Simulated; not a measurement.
Reactions of `[AlH2][SiH2]C[SiH3]`.

Program: an electronic-structure code. Geometries: PBE0-D4/def2-TZVP. ΔE: electronic, gas phase. CCSD(T)/CBS adds triple-zeta CCSD(T) − MP2 to the extrapolated MP2 energy (def2 sets, frozen cores). This one scheme is used for every species, atoms too. Open shells (•) are unrestricted, without spin–orbit coupling. Spin–orbit coupling would lower the free atoms: a little for Al, C, Si. Elements past krypton have def2 core potentials. For Ga, I, Te outer-core shells are correlated without core-valence functions, so the limit isn't a true one: a few kJ/mol of doubt a bond, and 10 to 20 or more in all where bonds break to atoms. Scalar relativity is left out up to krypton. Each species was taken in one conformer, which may not be the lowest.

```csv
reaction,CCSD(T)/CBS(def2) (kcal/mol)
`[AlH2][SiH2]C[SiH3]` + HI → `[SiH3]C[SiH2]I` + `[AlH3]`,-19.8
`[AlH2][SiH2]C[SiH3]` → `[AlH2][SiH2][SiH3]` + `[CH2]` (triplet),113.0
`[AlH2][SiH2]C[SiH3]` → Al• + C• + 9 H• + 2 Si•,944.0
`[AlH2][SiH2]C[SiH3]` + H₂Te → `[SiH3]C[SiH2][TeH]` + `[AlH3]`,?
`[AlH2][SiH2]C[SiH3]` + CH₃OH → `CO[SiH2]C[SiH3]` + `[AlH3]`,?
`[AlH2][SiH2]C[SiH3]` + NH₃ → `NC[SiH2][AlH2]` + SiH₄,26.7
`[AlH2][SiH2]C[SiH3]` + `CC` → `CC[SiH2][AlH2]` + `C[SiH3]`,5.6
`[AlH2][SiH2]C[SiH3]` + `C[O][GaH][OH]` → `C[O][Ga]([OH])[CH2][SiH3]` + `[AlH2][SiH3]`,0.3
`[AlH2][SiH2]C[SiH3]` + `BC` → `CB[SiH2][AlH2]` + `C[SiH3]`,2.8
`[AlH2][SiH2]C[SiH3]` → `[CH3][Al]([SiH3])[SiH3]`,?
```

(1) Fill in the missing values. (Best estimate.)

Largest T1 diagnostic: 0.018, for Al•.

Answers

(1) Computed: `[AlH2][SiH2]C[SiH3]` + H₂Te → `[SiH3]C[SiH2][TeH]` + `[AlH3]`: -13.2 kcal/mol; `[AlH2][SiH2]C[SiH3]` + CH₃OH → `CO[SiH2]C[SiH3]` + `[AlH3]`: -20.0 kcal/mol; `[AlH2][SiH2]C[SiH3]` → `[CH3][Al]([SiH3])[SiH3]`: -1.1 kcal/mol.

Wall-clock times of runs on species here (2 to 15 atoms): PBE0-D4/def2-TZVP relaxation (22 runs), 1.1 s to 2.2 min each on 2 to 4 threads, plus one NVIDIA H100 GPU for 4 of the runs; PBE0-D4/def2-TZVP vibrational analysis (16 runs), 1.5 s to 4.4 min each on 2 to 4 threads, plus one NVIDIA H100 GPU for 3 of the runs. They ran on various AMD EPYC, Arm Neoverse and Intel Xeon processors (where recorded). Some hosts and some GPUs were shared with other jobs. The program was a development build.
